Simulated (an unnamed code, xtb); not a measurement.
GeHInSi2: which of two structures lies lower

Structure a: a singlet given by its coordinates. Structure b: a singlet given by its coordinates. Both are isolated molecules in the gas phase, relaxed with B3LYP-D3(BJ)/def2-SVP.

a (Å):

```xyz
5

Ge    2.6849   -1.9386    1.2845
In    1.8860    0.4739   -0.0698
Si   -0.6095   -0.5473   -0.1231
Si    0.4101   -2.2283    0.9352
H    -2.0869   -0.6004   -0.4404
```

Close contacts (Å): Ge1–In2 2.88, Ge1–Si4 2.32, In2–Si3 2.70, Si3–Si4 2.23, Si3–H5 1.51.

b (Å):

```xyz
5

Ge   -0.4866   -2.1542    0.2308
In   -2.1686    0.3867    0.3811
Si    1.8482   -2.3441    0.2536
Si    0.7724   -0.1013    0.3930
H     2.3127   -0.6476    0.3781
```

Close contacts (Å): Ge1–In2 3.05, Ge1–Si3 2.34, Ge1–Si4 2.41, In2–Si4 2.98, Si3–Si4 2.49, Si3–H5 1.76, Si4–H5 1.63.

Q: Estimate E(b) − E(a) at the level CCSD(T)/def2-SVP + ΔMP2/def2-TZVPP.

A: Calculated at CCSD(T)/def2-SVP + ΔMP2/def2-TZVPP: E(b) − E(a) = −28.1 kJ/mol, so structure b lies lower.

The same difference at several levels:

```tsv
level	geometry	E(b) − E(a) (kJ/mol)	departure from the last row (kJ/mol)	job, with rough time for the two
B3LYP-D3(BJ)/def2-SVP	B3LYP-D3(BJ)/def2-SVP	−25.6	+2.5	optimisation, 1.9 min
HF/def2-SVP	B3LYP-D3(BJ)/def2-SVP	−34.4	−6.3	part of the CCSD(T) run
MP2/def2-SVP	B3LYP-D3(BJ)/def2-SVP	−22.5	+5.6	part of the CCSD(T) run
CCSD(T)/def2-SVP	B3LYP-D3(BJ)/def2-SVP	−22.5	+5.6	single point
CCSD(T)/def2-SVP + ΔMP2/def2-TZVPP	B3LYP-D3(BJ)/def2-SVP	−28.1		single point, 59 s
```

The levels shown agree on the order. The largest departure from CCSD(T)/def2-SVP + ΔMP2/def2-TZVPP is that of HF/def2-SVP, 6.3 kJ/mol. Levels run at GFN2-xTB geometries aren't shown. The last row adds to CCSD(T) the change of the MP2 difference between the two basis sets, here −5.6 kJ/mol.

With harmonic frequencies from B3LYP-D3(BJ)/def2-SVP (ideal gas, rigid rotor, one conformer each, 298.15 K, 1 atm): on the last row, ΔE + ΔZPE = −29.8 kJ/mol. A mode under 50 cm⁻¹ makes harmonic enthalpies and free energies unreliable, so none is given.

The correlated steps freeze 23 core orbitals; the filled d shell of Ge and In is correlated, in a basis made for valence electrons. Atoms past krypton carry core potentials in the def2 sets and no spin–orbit term is included. Codes used: unnamed code; the last row on 1 thread of Intel(R) Xeon(R) 6975P-C (Granite Rapids) on a shared host.

Run times: on one thread of Intel Xeon 6975P-C (Granite Rapids). The machines were shared with other jobs. The unnamed code was a development build.
